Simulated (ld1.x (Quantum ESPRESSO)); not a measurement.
Pseudopotential generation for Tc: PAW, PW91, fully relativistic.

Tc (Z = 43), PAW, made with ld1.x (Quantum ESPRESSO) 7.5 (PW91, fully relativistic). Core [Kr], reference 4d5 5s2 5p0. Waves: 5s (bound): rcut 1.75, rcutus 2.40 bohr; 5s channel at 3.2 Ry: rcut 1.75, rcutus 2.40 bohr; 5p (bound, empty): rcut 3.00, rcutus 3.40 bohr; 5p channel at 0.35 Ry: rcut 3.00, rcutus 3.40 bohr; 4d (bound): rcut 1.10, rcutus 1.30 bohr; 4d channel at 0.35 Ry: rcut 1.10, rcutus 1.30 bohr. Local part: all-electron potential smoothed inside 1.85 bohr (lloc = -2). Core correction: Bessel-smoothed model core inside 0.90 bohr. Augmentation charge: BESSEL, radius 0.80 bohr.

Open shells are filled in proportion to 2j + 1 (rel_dist='average').

All-electron outer shells of the reference configuration (PW91, scalar-relativistic, ld1.x):

```csv
shell,level (eV),outermost node (bohr),outermost maximum (bohr)
4s,-73.44,0.50,0.95
4p,-45.39,0.51,1.03
4d,-6.71,0.50,1.27
5s,-5.10,1.28,2.72
5p,-1.45,1.45,3.67
```

Task: Does this generation succeed?

Result: No. ld1.x (Quantum ESPRESSO) 7.5 stopped with "new_paw_hamiltonian: negative rho": the spherical valence density built from the smooth waves and the augmentation charge turned negative at some radius.

Time and hardware: the calculation behind this lasted 0.19 s of wall time on one thread (processor not recorded).
